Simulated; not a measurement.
Species: the palladium ion Pd2+. Configuration: [Kr] 4d7 5p1 (not the ground configuration). Calculated with a radial shooting solver on a logarithmic mesh with Libxc functionals: scalar-relativistic Kohn-Sham, LDA (Slater exchange, Perdew-Wang correlation), spin-unpolarised, spherical densities, finite nucleus; Fermi nuclear charge, rms radius 4.5318 fm.

Unscreened Slater integrals over Kohn-Sham orbitals (eV).

integral,value
"F0(5p,5p)",8.2458
"F2(5p,5p)",4.4740
"F0(5p,4d)",10.198
"F2(5p,4d)",3.0531
"G1(5p,4d)",1.2456
"G3(5p,4d)",1.0628
"F0(5p,4p)",10.484
"F2(5p,4p)",2.3626
"G0(5p,4p)",0.47972
"G2(5p,4p)",0.61131
"F0(5p,4s)",10.567
"G1(5p,4s)",0.66246
"F0(4d,4d)",18.624
"F2(4d,4d)",9.3005
"F4(4d,4d)",6.0869
"F0(4d,4p)",20.796
"F2(4d,4p)",10.263
"G1(4d,4p)",12.917
"G3(4d,4p)",7.8971
"F0(4d,4s)",21.453
"G2(4d,4s)",9.4969
"F0(4p,4p)",23.907
"F2(4p,4p)",12.526
"F0(4p,4s)",24.918
"G1(4p,4s)",16.898
"F0(4s,4s)",26.086

Derived for the open shells (J is the average intra-shell exchange parameter used in DFT+U). 4d: Racah B = F2/49 - 5 F4/441 = 0.1208 eV, C = 35 F4/441 = 0.4831 eV, C/B = 4.00, F4/F2 = 0.654, J = (F2 + F4)/14 = 1.099 eV. 5p: J = F2/5 = 0.8948 eV.

Run time: the run behind this took 0.11 s of wall time on one thread (processor not recorded).
